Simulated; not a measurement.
All-electron atom: Xe7+ in [Kr] 4d10 5s1.

All-electron calculation, Dirac Kohn-Sham, BLYP, spin-unpolarised, spherical densities, point nucleus. Program: a radial shooting solver on a logarithmic mesh with Libxc functionals.

Energy parts (hartree):
total: -7439.20721
kinetic: 7904.64424
electron-nucleus: -17925.28195
Hartree: 2766.46515
exchange-correlation: -185.03465

Orbitals (lengths in bohr, moments of r in powers of bohr; <r^-3> diverges for s and p1/2; r(90%) holds 90 % of the orbital's charge):
orbital  occ.  eigenvalue (hartree)  r(90%)  <r^-3>   <1/r>      <r^2>  small-component weight
1s1/2       2             -1265.955  0.0480       -   58.12  0.0009636                3.96e-02
2s1/2       2             -199.8877   0.177       -   13.59    0.01543                8.50e-03
2p1/2       2             -188.0230   0.158       -   13.57    0.01139                8.53e-03
2p3/2       4             -176.0850   0.166    5572   12.48    0.01267                8.09e-03
3s1/2       2             -43.62120   0.450       -   4.860     0.1072                2.54e-03
3p1/2       2             -38.68897   0.445       -   4.771     0.1019                2.48e-03
3p3/2       4             -36.42090   0.462    1083   4.500     0.1099                2.36e-03
3d3/2       4             -27.73851   0.438   174.2   4.357    0.09187                2.24e-03
3d5/2       6             -27.25895   0.443   160.6   4.287    0.09417                2.20e-03
4s1/2       2             -10.63719    1.03       -   1.976     0.5757                7.45e-04
4p1/2       2              -8.88519    1.08       -   1.869     0.6259                6.83e-04
4p3/2       4              -8.42683    1.12   219.4   1.782     0.6719                6.45e-04
4d3/2       4              -5.57793    1.28   28.12   1.554     0.8414                5.11e-04
4d5/2       6              -5.50205    1.30   25.72   1.533     0.8603                5.01e-04
4f5/2       0              -2.47643    2.03   2.464   1.019      1.880                2.36e-04
4f7/2       0              -2.47045    2.04   2.418   1.014      1.895                2.34e-04
5s1/2       1              -3.67366    2.26       -  0.8317      2.861                1.94e-04
5p1/2       0              -3.15123    2.47       -  0.7622      3.369                1.69e-04
5p3/2       0              -3.06162    2.53   43.39  0.7377      3.560                1.62e-04
5d3/2       0              -2.27037    3.04   5.248  0.6162      5.092                1.23e-04
5d5/2       0              -2.25616    3.06   4.855  0.6118      5.160                1.22e-04
6s1/2       0              -1.89621    4.04       -  0.4615      9.456                8.64e-05

The highest occupied level is 5s1/2 at -99.965 eV. The density falls to 0.001 e/bohr^3 at r = 2.70 bohr. Summed over all electrons, <r^2> = 18.38 bohr^2, which gives a Langevin (diamagnetic) susceptibility term of -14.6 x 10^-6 cm^3/mol. For comparison, the ionisation energy in NIST's Atomic Spectra Database is 105.98 eV (measured). In exact Kohn-Sham theory the highest level is minus the ionisation energy, but local and semilocal functionals leave it too shallow, through self-interaction and a potential that decays too fast; potentials with the right tail come closer.

Beside tabulated values, note that spin-unpolarised runs miss the spin-polarisation part of the exchange energy of open shells.

The run behind this took 0.14 s (wall time) on one thread (processor not recorded).
